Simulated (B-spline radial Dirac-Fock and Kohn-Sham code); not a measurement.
Auger decay of the N3 hole in Es⁴⁺

System: einsteinium as Es⁴⁺, [Rn] 5f9.

Input of the calculation (task.json; shells as n, l, electrons):

```json
{"items": [{
  "Z": 99,
  "q": 4,
  "cfg": [[1, 0, 2], [2, 0, 2], [2, 1, 6], [3, 0, 2], [3, 1, 6], [3, 2, 10], [4, 0, 2], [4, 1, 6], [4, 2, 10], [4, 3, 14], [5, 0, 2], [5, 1, 6], [5, 2, 10], [5, 3, 9], [6, 0, 2], [6, 1, 6]],
  "A": 252,
  "rrms": 5.8505,
  "do": ["binding", "quiet", "decay"],
  "holes": ["K", "L1", "L2", "L3", "M1", "M2", "M3", "M4", "M5", "N1", "N2", "N3", "N4", "N5", "N6", "N7"]
}]}
```

Command: `python xray_run.py task.json out`

Level of theory: one-electron (LDA, Dirac) transition rates at Dirac-Fock energies; a radial atomic solver. Kinetic energies are configuration averages from the vacuum level; the two-hole energies are estimated from single-hole states.

| transition | kinetic energy (eV) | width (meV) | share (%) |
| --- | --- | --- | --- |
| N3-N5O3 | 19.74 | 1430 | 15.3 |
| N3-N4O4 | 80.52 | 209 | 2.2 |
| N3-N4O5 | 93.91 | 305 | 3.3 |
| N3-N5O4 | 143.0 | 1310 | 14.1 |
| N3-N5O5 | 157.5 | 1560 | 16.8 |
| N3-N4P3 | 223.1 | 73.1 | 0.8 |
| N3-N5P1 | 239.5 | 257 | 2.8 |
| N3-N6O1 | 251.3 | 111 | 1.2 |
| N3-N7O1 | 268.2 | 262 | 2.8 |
| N3-N5P2 | 268.2 | 242 | 2.6 |
| N3-N5P3 | 286.2 | 217 | 2.3 |
| N3-N5O6 | 292.5 | 140 | 1.5 |
| N3-N5O7 | 294.7 | 176 | 1.9 |
| N3-N7O2 | 350.4 | 192 | 2.1 |
| N3-N6O3 | 425.3 | 548 | 5.9 |
| N3-N7O3 | 442.3 | 665 | 7.2 |
| N3-N6O5 | 562.9 | 81.1 | 0.9 |
| N3-N7O5 | 579.9 | 113 | 1.2 |
| N3-O2O3 | 635.9 | 61.7 | 0.7 |
| N3-N7P3 | 708.9 | 73.7 | 0.8 |
| N3-O3O3 | 725.6 | 76.8 | 0.8 |
| N3-O3O4 | 848.4 | 96.1 | 1.0 |
| N3-O3O5 | 863.6 | 127 | 1.4 |
| N3-O3O7 | 998.3 | 64.9 | 0.7 |

Coster-Kronig rates are the weakest part of this model and often come out 1.5 to 2.5 times too large. The listed channels hold 90 % of the non-radiative rate. Summed by principal shells, of 9.30 eV in all: NNO 79.8 %, NNP 11.7 %, NOO 6.6 %, NOP 1.1 %, NNN 0.7 %.
